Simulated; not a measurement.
`N[SiH2]C(N)[SiH3]` + `COB(F)F` → `N[SiH2]B(F)F` + `COC(N)[SiH3]`  (redistribution)

Calculated with an electronic-structure code (gas phase, PBE0-D4/def2-TZVP geometries, no zero-point term in ΔE). CBS: MP2 limit from def2 TZ/QZ plus the TZ coupled-cluster correction, frozen cores. DFT in def2-TZVPP. Each species was taken in one conformer, which may not be the lowest.

| species | ωB97X-V energy (Eh) |
| --- | --- |
| `N[SiH2]C(N)[SiH3]` | -732.57521 |
| `COB(F)F` | -339.87560 |
| `N[SiH2]B(F)F` | -571.32117 |
| `COC(N)[SiH3]` | -501.05137 |

Task: Work out ΔE.

Result: ΔE = (-571.32117) + (-501.05137) − (-732.57521) − (-339.87560) = 0.07827 Eh = +205.5 kJ/mol. CCSD(T)/CBS gives +216.7 kJ/mol.

Largest T1 diagnostic among the species: 0.013.

The D4 term adds +5.1 kJ/mol with B3LYP and +2.7 kJ/mol with PBE0; it sums over pairs of atoms, weighted by their polarisabilities, and B3LYP, whose exchange is more repulsive, gets the larger term. From PBE to PBE0 (25 % exact exchange), in def2-TZVPP and without D4, ΔE moves by +11.7 kJ/mol.

B3LYP here is the variant with VWN-RPA as its local correlation; programs differ in this.

Wall-clock times of runs on species here: PBE0-D4/def2-TZVP vibrational analysis (2 runs), 52 s to 1.9 min each. They ran on 2 threads of AMD EPYC 9R45 (where recorded). Some shared hosts; development build.
